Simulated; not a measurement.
Q: Species: Ac27+. Configuration: [Kr] 4d10 4f14 5s2. Method: Dirac Kohn-Sham, exchange-only PBE, spin-unpolarised, spherical densities, finite nucleus; Fermi nuclear charge, rms radius 5.6697 fm; computed with a radial shooting solver on a logarithmic mesh with Libxc functionals. Some entries of the table are withheld. Estimate them.

orbital  occ.  eigenvalue (eV)  <1/r> (bohr^-1)  <r> (bohr)
1s1/2       2        -107498.8            115.6     0.01433
2s1/2       2        -20416.18            29.04         (1)
2p1/2       2              (2)            29.01     0.04831
2p3/2       4              (3)            21.94     0.05812
3s1/2       2              (4)            10.62      0.1545
3p1/2       2              (5)              (6)      0.1453
3p3/2       4              (7)              (8)      0.1629
3d3/2       4        -4022.305            8.570      0.1407
3d5/2       6        -3868.232            8.180      0.1460
4s1/2       2        -1902.981            4.573      0.3352
4p1/2       2        -1757.497            4.469      0.3337
4p3/2       4        -1563.136            3.833      0.3679
4d3/2       4        -1327.774            3.661         (9)
4d5/2       6        -1291.120            3.528        (10)
4f5/2       6        -982.4569            3.275      0.3614
4f7/2       8        -972.8826            3.226      0.3661
5s1/2       2        -880.9766            2.207      0.6554

A: 
(1) 2s1/2 <r> (bohr): 0.05944
(2) 2p1/2 eigenvalue (eV): -19710.83
(3) 2p3/2 eigenvalue (eV): -16458.35
(4) 3s1/2 eigenvalue (eV): -5614.488
(5) 3p1/2 eigenvalue (eV): -5290.829
(6) 3p1/2 <1/r> (bohr^-1): 10.53
(7) 3p3/2 eigenvalue (eV): -4546.104
(8) 3p3/2 <1/r> (bohr^-1): 8.665
(9) 4d3/2 <r> (bohr): 0.3644
(10) 4d5/2 <r> (bohr): 0.3745

The calculation behind this took 0.1 s on one thread (processor not recorded).
